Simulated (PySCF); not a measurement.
## ²⁹Si chemical shifts

All values are calculated (PySCF): shieldings: GIAO PBE0/pcSseg-1, structure optimised with GFN2-xTB. Non-relativistic Hamiltonian, one computed conformer, averaged over atoms made equivalent by symmetry, fast rotation or ring inversion, no solvent.

Shieldings were converted by a linear fit to measured shifts: ²⁹Si: δ = 279.94 − 0.822σ (rms 8.9 ppm, 72 shifts, 25.8 ppm with the 6 outliers that the fit left out vs TMS, solution or neat liquid). A few per cent of atoms miss by over 2 rms, more outside the fitted compound classes.

Give the ²⁹Si shifts of `CC[SiH2][C@@H](C)F`, `C=C[SiH2][Si@](C)(N)P`, `CO[C@@H]1[C@@H]([SiH3])[C@@H]1CCl`, `N#CCC/P=P/C[SiH3]`, `CS[SiH2][Si@H](P)[SiH2][SiH3]`, `[SiH3]C#C[SiH2]C(Cl)Cl`, `C[Si@@H](F)C[SiH2]F`.

Results:


```
                                              compound                         environment  δ (ppm)
                                    CC[SiH2][C@@H](C)F          silicon bonded to 2 C, 2 H    -36.2
[CH2:1]=[CH:2][SiH2:3][Si@:4]([CH3:5])([NH2:6])[PH2:7]  Si4: silicon bonded to C, N, P, Si     -9.6
[CH2:1]=[CH:2][SiH2:3][Si@:4]([CH3:5])([NH2:6])[PH2:7]   Si3: silicon bonded to C, Si, 2 H    -64.4
                     CO[C@@H]1[C@@H]([SiH3])[C@@H]1CCl            silicon bonded to C, 3 H    -61.0
                                     N#CCC/P=P/C[SiH3]            silicon bonded to C, 3 H    -58.8
 [CH3:1][S:2][SiH2:3][Si@H:4]([PH2:5])[SiH2:6][SiH3:7]   Si3: silicon bonded to S, Si, 2 H    -43.5
 [CH3:1][S:2][SiH2:3][Si@H:4]([PH2:5])[SiH2:6][SiH3:7]   Si4: silicon bonded to P, 2 Si, H    -90.1
 [CH3:1][S:2][SiH2:3][Si@H:4]([PH2:5])[SiH2:6][SiH3:7]    Si6: silicon bonded to 2 Si, 2 H    -99.0
 [CH3:1][S:2][SiH2:3][Si@H:4]([PH2:5])[SiH2:6][SiH3:7]      Si7: silicon bonded to Si, 3 H   -101.4
       [SiH3:1][C:2]#[C:3][SiH2:4][CH:5]([Cl:6])[Cl:7]     Si4: silicon bonded to 2 C, 2 H    -56.0
       [SiH3:1][C:2]#[C:3][SiH2:4][CH:5]([Cl:6])[Cl:7]       Si1: silicon bonded to C, 3 H    -87.8
           [CH3:1][Si@@H:2]([F:3])[CH2:4][SiH2:5][F:6]    Si2: silicon bonded to 2 C, F, H     13.8
           [CH3:1][Si@@H:2]([F:3])[CH2:4][SiH2:5][F:6]    Si5: silicon bonded to C, F, 2 H     -2.0
```

Run times: 7 timed runs behind this (PBE0/pcSseg-1 NMR shielding; inputs of 13 to 20 atoms) needed 16 s to 1.8 min of wall time each (median 61 s), on one thread of various Arm Neoverse and Intel Xeon processors (where recorded). Some hosts were shared with other jobs.
